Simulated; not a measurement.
Reactions of `[SnH3][CH2][SnH3]`.

Calculated with an electronic-structure code (gas phase, PBE0-D4/def2-TZVP geometries, no zero-point term in ΔE). CCSD(T)/CBS is the MP2 limit (def2-TZVPP, def2-QZVPP) plus CCSD(T) − MP2 in def2-TZVPP, frozen cores. This one scheme is used for every species. Functionals use def2-TZVPP. Elements past krypton have def2 core potentials. For Sn outer-core shells are correlated without core-valence functions, which leaves a few kJ/mol of doubt a bond. One conformer a species, not always the lowest.

```
                                                                         reaction  PBE0-D4 (eV)  r2SCAN-D4 (eV)  CCSD(T)/CBS(def2) (eV)
         `[SnH3][CH2][SnH3]` + `C=CC1=CC1` → `C=[CH][SnH3]` + `[SnH3][CH2]C1=CC1`          0.30            0.33                    0.31
        `[SnH3][CH2][SnH3]` + `B[SiH](F)Cl` → `B[SiH](Cl)[SnH3]` + `F[CH2][SnH3]`          1.83            1.90                    2.20
                      `[SnH3][CH2][SnH3]` + `C=N` → `C=[N][SnH3]` + `[CH3][SnH3]`         -0.05           -0.11                   -0.01
                    `[SnH3][CH2][SnH3]` + `CCSC` → `CC[S][SnH3]` + `C[CH2][SnH3]`         -0.69           -0.69                   -0.65
           `[SnH3][CH2][SnH3]` + `B[SiH2]Cl` → `B[SiH](Cl)[SnH3]` + `[CH3][SnH3]`         -0.71           -0.72                   -0.48
                      `[SnH3][CH2][SnH3]` + `OCS` → `SC[O][SnH3]` + `[CH3][SnH3]`         -0.51           -0.61                   -0.51
      `[SnH3][CH2][SnH3]` + `O[Si]1(F)CO1` → `O[Si]1([SnH3])CO1` + `F[CH2][SnH3]`          2.12            2.22                    2.41
              `[SnH3][CH2][SnH3]` + `C[SiH2]F` → `C[SiH2][SnH3]` + `F[CH2][SnH3]`          1.99            2.09                    2.28
`[SnH3][CH2][SnH3]` + `C[Si](Cl)(Cl)Cl` → `Cl[Si](Cl)(Cl)[SnH3]` + `C[CH2][SnH3]`          0.23            0.30                    0.35
                  `[SnH3][CH2][SnH3]` + `C=CSC` → `C[S][SnH3]` + `C=C[CH2][SnH3]`         -0.72           -0.70                   -0.69
```

Largest T1 diagnostic: 0.014, for `O[Si]1([SnH3])CO1`.

Wall times of runs on species here (5 to 13 atoms): PBE0-D4/def2-TZVPP single point (25 runs), 0.8 to 12 s each on 2 to 4 threads, plus one NVIDIA H100 GPU for one of the runs; MP2/def2-QZVPP single point (24 runs), 4.6 to 55 s each on 2 to 4 threads, plus one NVIDIA H100 GPU for one of the runs; CCSD(T)/def2-QZVPP single point, 21 s on 2 threads; PBE0-D4/def2-TZVP vibrational analysis (22 runs), 11 s to 13 min each on 2 to 4 threads. They ran on various AMD EPYC, Arm Neoverse and Intel Xeon processors (where recorded). Some hosts and some GPUs were shared with other jobs. The program was a development build.
